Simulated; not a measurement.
Mulliken charges of CH$_{2}$GeO$_{2}$ (`O=[C]1[O][GeH2]1`) from PBE/def2-TZVPP (PBE0-D4/def2-TZVP geometry).

```
atom   x (Å)   y (Å)   z (Å)  charge (e)
  O1   1.430  -1.552   0.975      -0.166
  C2   0.597  -0.929   0.424       0.218
  O3  -0.501  -1.119  -0.213      -0.227
 Ge4  -0.127   0.815  -0.160       0.147
  H5  -0.030   1.265  -1.625       0.014
  H6  -1.327   1.456   0.552       0.014
```

Problem. By hand: the dipole of these point charges (1 e Å = 4.8032 D).

Solution. Σ q r = (-0.031, 0.467, -0.060) e Å, of length 0.472 e Å = 2.27 D.

Problem. How does the dipole of the full density compare? (Estimate.)

Solution. The calculation gave: (-0.206, 0.601, -0.175) e Å, 3.17 D; the point charges give 0.72 times that, at 17° from its direction.

Point charges leave out the atoms' own dipoles, such as those of lone pairs, and Mulliken's split depends on the basis, so the two needn't agree.

Wall times of runs on this molecule (6 atoms): PBE0-D4/def2-TZVPP single point, 6 s; PBE0-D4/def2-TZVP relaxation, 68 s; PBE0-D4/def2-TZVP vibrational analysis, 3.4 min. They ran on 2 threads of Intel Xeon at 2.5 GHz. The hosts were shared, so the times are rough. The program was a development build.
